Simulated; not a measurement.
`CO[Si](C)(F)[SeH]` + `C[SiH2]N` → `C[SiH](N)[SeH]` + `CO[SiH](C)F`  (formal exchange of groups at the Se–Si bond)

Isolated molecules relaxed with PBE0-D4/def2-TZVP; ΔE leaves out vibrations. CCSD(T)/CBS adds triple-zeta CCSD(T) − MP2 to the extrapolated MP2 energy (def2 sets, frozen cores). DFT in def2-TZVPP. For Se outer-core shells are correlated without core-valence functions, which leaves a few kJ/mol of doubt a bond. Scalar relativity is left out up to krypton. Each species was taken in one conformer, which may not be the lowest.

Problem. Is it downhill or uphill in electronic energy at CCSD(T)/CBS, and by how much? (An estimate is asked.)

Solution. The calculation gave: Downhill: ΔE = -11.1 kJ/mol.

Problem. What do these levels give: PBE-D4, PBE0-D4, B2PLYP, PBE, PBE0, HF/def2-TZVPP, CCSD/def2-TZVPP, CCSD(T)/def2-TZVPP, MP2/def2-QZVPP, SCS-MP2/def2-QZVPP, HF/CBS(def2), MP2/CBS(def2)? (Estimate.)

Solution. The calculation gave: PBE-D4 -9.8, PBE0-D4 -10.6, B2PLYP -13.0, PBE -12.0, PBE0 -12.7, HF/def2-TZVPP -15.9, CCSD/def2-TZVPP -12.2, CCSD(T)/def2-TZVPP -11.2, MP2/def2-QZVPP -11.7, SCS-MP2/def2-QZVPP -12.5, HF/CBS(def2) -15.7, MP2/CBS(def2) -11.7 kJ/mol.

Largest T1 diagnostic among the species: 0.011.

The D4 term adds +3.5 kJ/mol with B3LYP and +2.1 kJ/mol with PBE0; it sums over pairs of atoms, weighted by their polarisabilities, and B3LYP, whose exchange is more repulsive, gets the larger term. In def2-TZVPP, CCSD(T) changes the Hartree–Fock value by +4.7 kJ/mol (the triples alone add +1.0 kJ/mol) and MP2 changes it by +4.1 kJ/mol.

B3LYP here is the variant with VWN-RPA as its local correlation; programs differ in this.

Wall times of runs on species here (10 to 13 atoms): PBE-D4/def2-TZVPP single point (4 runs), 2.3 to 8.6 s each on 2 to 4 threads, plus one NVIDIA H100 GPU for one of the runs; PBE0-D4/def2-TZVP vibrational analysis (2 runs), 96 s to 2.8 min each on 2 to 4 threads. They ran on various AMD EPYC and Arm Neoverse processors (where recorded). Some hosts and some GPUs were shared, and the program was a development build.
